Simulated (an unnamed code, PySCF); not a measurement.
This unnamed-code input computes a B3LYP/def2-TZVPD energy:

Unnamed-code input:
```yaml
crystal:
  periodic: [false, false, false]
  atoms:
    - {symbol: B, position_ang: [-0.49634865, -0.03266068, 0.10490528]}
    - {symbol: C, position_ang: [-0.83699600, 1.36673724, 0.33542698]}
    - {symbol: C, position_ang: [-1.53339238, -1.26072044, 0.19477491]}
    - {symbol: O, position_ang: [0.82042722, -0.51703578, -0.23706640]}
    - {symbol: C, position_ang: [1.84646061, 0.41551190, -0.35747618]}
    - {symbol: H, position_ang: [-0.14306984, 2.20440862, 0.27706773]}
    - {symbol: H, position_ang: [-1.85187282, 1.66948912, 0.59112618]}
    - {symbol: H, position_ang: [-2.54252948, -0.92425858, 0.45297736]}
    - {symbol: H, position_ang: [-1.22601331, -1.99879536, 0.94894269]}
    - {symbol: H, position_ang: [-1.59880289, -1.80873672, -0.75570138]}
    - {symbol: H, position_ang: [1.63619623, 1.16341269, -1.13803124]}
    - {symbol: H, position_ang: [2.01156191, 0.97204068, 0.57839250]}
    - {symbol: H, position_ang: [2.77642232, -0.10714306, -0.61912325]}
basis:
  gaussian:
    orbitals: def2-TZVPD
hamiltonian:
  xc: {name: B3LYP}
total_charge: -1
output: {forces: true}
```

Task: Write an input for the same energy in PySCF and say what it gives.

Result: 
```python
from pyscf import gto, scf, dft

mol = gto.M(
    atom='''
    B    -0.49634865   -0.03266068    0.10490528
    C    -0.83699600    1.36673724    0.33542698
    C    -1.53339238   -1.26072044    0.19477491
    O     0.82042722   -0.51703578   -0.23706640
    C     1.84646061    0.41551190   -0.35747618
    H    -0.14306984    2.20440862    0.27706773
    H    -1.85187282    1.66948912    0.59112618
    H    -2.54252948   -0.92425858    0.45297736
    H    -1.22601331   -1.99879536    0.94894269
    H    -1.59880289   -1.80873672   -0.75570138
    H     1.63619623    1.16341269   -1.13803124
    H     2.01156191    0.97204068    0.57839250
    H     2.77642232   -0.10714306   -0.61912325
    ''',
    basis='def2-tzvpd',
    charge=-1,
    spin=0,
    verbose=4,
)

mf = dft.RKS(mol, xc='b3lyp').density_fit(auxbasis='def2-universal-jkfit')
mf.grids.level = 3
mf.conv_tol = 1e-9
mf.max_cycle = 100
mf.max_memory = 1500
mf.kernel()
if not mf.converged:
    mf = mf.newton()
    mf.kernel(mf.make_rdm1())
mf.analyze()
```
It gives -219.35217 Eh, and the unnamed code -219.35207 Eh, a difference of 0.10 mEh, from the treatment of integrals and grids.

It need not be the lowest isomer of its formula. Whether it binds its extra electron was not tested at this geometry.
